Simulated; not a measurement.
Values are calculated unless marked as measured or tabulated.
Zn III, 28 electrons, occupied as [Ar] 3d10. Level of theory: non-relativistic Kohn-Sham, LDA (Slater exchange, Perdew-Wang correlation), spin-unpolarised, spherical densities, point nucleus (a radial shooting solver on a logarithmic mesh with Libxc functionals).

X-ray form factor f0, the Fourier transform of the density (f0(0) = 28):

sin(theta)/lambda (1/angstrom),f0 (electrons)
0.05,27.722
0.1,26.923
0.15,25.700
0.2,24.183
0.25,22.500
0.3,20.760
0.4,17.413
0.5,14.520
0.6,12.194
0.8,9.084
1,7.392
1.25,6.223
1.5,5.406
2,3.982

The calculation behind this took 1.8 s (wall time) on one thread (processor not recorded).
